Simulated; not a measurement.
Reactions of `N[SiH](O)Br`.

Gas-phase electronic energies from the program, PBE0-D4/def2-TZVP geometries. CCSD(T)/CBS adds triple-zeta CCSD(T) − MP2 to the extrapolated MP2 energy (def2 sets, frozen cores). This one scheme is used for every species. Functionals use def2-TZVPP. For Br outer-core shells are correlated without core-valence functions, which leaves a few kJ/mol of doubt a bond. Scalar relativity is left out up to krypton. One conformer a species, not always the lowest.

| reaction | ωB97M-V (eV) |
| --- | --- |
| `N[SiH](O)Br` + HCl → `O[SiH](Cl)Br` + NH₃ | -0.35 |
| `N[SiH](O)Br` + `O[SiH3]` → `O[SiH](Br)O[SiH3]` + NH₃ | -0.65 |
| `N[SiH](O)Br` → `NO` + `[SiH]Br` | 6.09 |
| `N[SiH](O)Br` + `BC(=C)[SiH2][SiH3]` → `N[SiH](O)[SiH2][SiH3]` + `BC(=C)Br` | 1.66 |
| `N[SiH](O)Br` + `CB(N)F` → `C[SiH](N)O` + `NB(F)Br` | 0.41 |
| `N[SiH](O)Br` + CH₃OH → `CO[SiH](O)Br` + NH₃ | -0.49 |
| `N[SiH](O)Br` + HCl → `N[SiH](O)Cl` + HBr | -0.07 |
| `N[SiH](O)Br` + CH₃OH → `N[SiH](Br)CO` + H₂O | 1.15 |
| `N[SiH](O)Br` + `C=CCS[SiH3]` → `N[SiH](O)S[SiH3]` + `C=CCBr` | 0.40 |
| `N[SiH](O)Br` + H–F → `N[SiH](F)Br` + H₂O | -0.42 |

Problem. Give the CCSD(T)/CBS values in the same order. (An estimate is asked.)

Solution. The calculation gave: -0.35, -0.68, 6.23, 1.62, 0.41, -0.51, -0.04, 1.14, 0.39, -0.40 eV.

Largest T1 diagnostic: 0.013, for `N[SiH](O)[SiH2][SiH3]`.

Wall-clock times of runs on species here (2 to 14 atoms): PBE0-D4/def2-TZVPP single point (25 runs), 0.15 to 6.5 s each on 2 to 4 threads, plus one NVIDIA H100 GPU for one of the runs; PBE0-D4/def2-TZVP vibrational analysis (21 runs), 0.8 s to 3.4 min each on 2 to 4 threads. They ran on various AMD EPYC, Arm Neoverse and Intel Xeon processors (where recorded). Some hosts and some GPUs were shared with other jobs. The program was a development build.
